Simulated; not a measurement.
Input:

Input:
```yaml
crystal:
  periodic: [false, false, false]
  atoms:
    - {symbol: Ge, position_ang: [-0.00000000, -0.00000000, -1.59327959]}
    - {symbol: I, position_ang: [0.00000000, 0.00000000, 0.96198013]}
basis:
  gaussian:
    orbitals: def2-TZVP
hamiltonian:
  xc: {name: SVWN5}
magnetization: {spin_polarized: true, initial_magnetization: 1}
relax: {f_tol: 0.003, max_steps: 100}
```

**Question.** What final total energy does it print?

**Answer.** -2371.16089 Eh (SVWN5/def2-TZVP). The basis has 98 functions.
